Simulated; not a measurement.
Reactions of C₆H₁₅GeN, SMILES `C=C[N]([GeH3])C(C)(C)C`.

Calculated with an electronic-structure code (gas phase, PBE0-D4/def2-TZVP geometries, no zero-point term in ΔE). CBS: MP2 limit from def2 TZ/QZ plus the TZ coupled-cluster correction, frozen cores. This one scheme is used for every species, atoms too. For atomizations the MP2-based limit and the directly extrapolated one differ by several kJ/mol either way, and by 10 to 25 for some Ge, Se and Sn compounds, so smaller differences from it don't rank the levels. DFT in def2-TZVPP. Open shells (•) are unrestricted, without spin–orbit coupling. Spin–orbit coupling would lower the free atoms: a little for C; clearly for Ge. Bonds to Ge are less sure, by a few kJ/mol each and by 10 to 20 or more in all where they break to atoms, as the def2 sets lack core-valence functions. Scalar relativity is left out up to krypton. Each species was taken in one conformer, which may not be the lowest.

| reaction | ωB97M-V (kcal/mol) | CCSD(T)/def2-SVP (kcal/mol) | r2SCAN-D4 (kcal/mol) |
| --- | --- | --- | --- |
| `C=C[N]([GeH3])C(C)(C)C` → 6 C• + Ge• + 15 H• + N• | 2097.3 | 2007.0 | 2096.7 |
| `C=C[N]([GeH3])C(C)(C)C` + `O[Si]O` → `CC(C)(C)O[Si]O` + `C=C[NH][GeH3]` | -0.9 | -1.5 | -2.1 |
| `C=C[N]([GeH3])C(C)(C)C` + tert-butanol → `CC(C)(C)OC(C)(C)C` + `C=C[NH][GeH3]` | 3.4 | 4.2 | 3.2 |
| `C=C[N]([GeH3])C(C)(C)C` → `C=C[NH][GeH3]` + isobutene | 15.5 | 18.7 | 14.7 |

(1) Give the CCSD(T)/CBS values in the same order. (An estimate is asked.)

Largest T1 diagnostic: 0.015, for `O[Si]O`.

## Answers

(1) The calculation gave: 2095.0, 0.8, 5.2, 16.2 kcal/mol.

Wall-clock times of runs on species here (5 to 27 atoms): PBE0-D4/def2-TZVPP single point (7 runs), 0.6 to 13 s each on 2 to 5 threads, plus one NVIDIA H100 GPU for 3 of the runs; PBE0-D4/def2-TZVP vibrational analysis (3 runs), 16 s to 2.2 min each on 2 to 4 threads. They ran on AMD EPYC 7R13 or Arm Neoverse V1 (where recorded). Some hosts and some GPUs were shared with other jobs. The program was a development build.
